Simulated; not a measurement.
Reactions of `[Br][AlH][Br]`.

Gas-phase electronic energies from the program, PBE0-D4/def2-TZVP geometries. CCSD(T)/CBS is the MP2 limit (def2-TZVPP, def2-QZVPP) plus CCSD(T) − MP2 in def2-TZVPP, frozen cores. This one scheme is used for every species, atoms too. Functionals use def2-TZVPP. Open shells (•) are unrestricted, without spin–orbit coupling. Spin–orbit coupling would lower the free atoms: a little for Cl. For Br outer-core shells are correlated without core-valence functions, so the limit isn't a true one: a few kJ/mol of doubt a bond, and 10 to 20 or more in all where bonds break to atoms. Scalar relativity is left out up to krypton. Each species was taken in one conformer, which may not be the lowest.

| reaction | LDA (SPW92) (eV) | B97M-V (eV) |
| --- | --- | --- |
| `[Br][AlH][Br]` + `F[C](F)F`• → `[Br][Al][Br]`• + `FC(F)F` | -1.33 | -1.07 |
| `[Br][AlH][Br]` + Cl• → `[Br][Al][Br]`• + HCl | -1.42 | -0.89 |
| `[Br][AlH][Br]` + `Brc1ccc[nH]1` → `[Br][Al]([Br])[Br]` + `c1cc[nH]c1` | -2.07 | -2.11 |
| `[Br][AlH][Br]` + `CCC(C)N` → `[NH2][AlH][Br]` + `CCC(C)Br` | 0.37 | 0.35 |

Q: Give the CCSD(T)/CBS values in the same order. (Best estimate.)

A: Computed: -1.18, -0.89, -2.24, 0.35 eV.

Largest T1 diagnostic: 0.014, for `F[C](F)F`•.

Wall-clock times of runs on species here: PBE0-D4/def2-TZVP vibrational analysis (11 runs), 1.5 s to 4 min each. They ran on 2 to 4 threads of various AMD EPYC, Arm Neoverse and Intel Xeon processors (where recorded), plus one NVIDIA H100 GPU for one of the runs. Some shared hosts and GPUs; development build.
